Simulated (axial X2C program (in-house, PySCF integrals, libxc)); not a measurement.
**Worked dissociation energy of FlH⁺: r2SCAN, with spin–orbit coupling**

Calculated with an axial X2C code built on PySCF integrals. Two-component (2c) means X2C with spin–orbit coupling and atomic mean-field two-electron Coulomb and Gaunt terms. Basis: Fl dyall-cv3z [14s16p11d8f1g], H dyall-v3z [6s2p1d] (cores contracted in-house); Gaussian nuclei, density fitting, unrestricted open shells. Masses: Fl 289 u (mass number), H 1.008 u.

Molecular state: Ω = 0 (closed shell).

```
E(Fl+) (2M_J = 1) : -49638.597988 hartree
E(H) (2M_J = 1)   : -0.500174 hartree
E(FlH⁺) at Re     : -49639.148641 hartree
ωe                : 1562.0 cm⁻¹
ωexe              : 26.9 cm⁻¹
```

Question: Work out De and D0.

Answer: De = -49638.597988 + (-0.500174) − (-49639.148641) = 0.05048 hartree = 1.374 eV. The zero-point energy is ωe/2 − ωexe/4 = 774 cm⁻¹ = 0.096 eV, so D0 = 1.278 eV.

Occupations by symmetry block were frozen at the best pattern of an incomplete PBE0 search. Closed shells are restricted here (equal orbitals for both partners); the stretched side of such a curve lies too high. De is counted from the lowest determinant-based energies of the atoms at the same level, without counterpoise correction. The functionals have no current-density term, which raises determinants with orbital currents, atoms included.

Each atomic determinant is the lowest at this level and need not be a pure J level. Totals compare only within one Hamiltonian and basis.

Cost: the calculation behind this (2 atoms in its input) took 8.2 s (wall time) on one thread of Arm Neoverse N1. The host was shared with other jobs.
